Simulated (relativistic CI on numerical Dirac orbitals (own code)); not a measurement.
# Slater and spin-orbit integrals, Ds⁵⁶⁺

Method of calculation: Dirac-Coulomb-Breit CI, separate exchange-only KLI orbitals for each configuration, model QED (radiative potential, 1s self-energy scaled to tabulated hydrogen-like ionisation energies), unscaled Slater integrals (own radial code, finite nucleus).

Slater integrals F^k, G^k are unscaled and averaged over j, outside the closed core [Ar] 3d10 4d10; ζ comes from projecting the Hamiltonian with its Breit term on Σ l·s of the shell.

- 4s2.4p6.4f8: F^2(4f,4f) = 447760, F^4(4f,4f) = 293760, F^6(4f,4f) = 215460, ζ(4f) = 86164 cm⁻¹; <r>(4f) = 0.2377, <r^2>(4f) = 0.06417 (bohr units).
- 4s2.4p6.4f7.5s: F^2(4f,4f) = 450060, F^4(4f,4f) = 295360, F^6(4f,4f) = 216660, ζ(4f) = 87198, G^3(4f,5s) = 63190 cm⁻¹; <r>(4f) = 0.2367, <r^2>(4f) = 0.0636, <r>(5s) = 0.4117, <r^2>(5s) = 0.1897 (bohr units).
- 4s2.4p5.4f9: ζ(4p) = 3.9006e+06, F^2(4f,4f) = 447270, F^4(4f,4f) = 293420, F^6(4f,4f) = 215210, F^2(4p,4f) = 402640, G^2(4p,4f) = 318160, G^4(4p,4f) = 233380, ζ(4f) = 85534 cm⁻¹; <r>(4p) = 0.2497, <r^2>(4p) = 0.07125, <r>(4f) = 0.238, <r^2>(4f) = 0.06429 (bohr units).

Averages of the first 5 configurations, taken without configuration mixing, which lowers the lowest level and can move excited configurations by several eV; other configurations of the list can lie among them:

```csv
Configuration,Parity,States,Average energy above the lowest level (eV)
4s2.4p6.4f8,even,3003,110.4
4s2.4p6.4f7.5s,odd,6864,666.6
4s2.4p5.4f9,even,12012,1303.9
4s.4p6.4f9,odd,4004,2024.8
4p6.4f9.5s,odd,4004,4502.9
```

Timing: the calculation behind this took 2.5 s on one thread (processor not recorded).
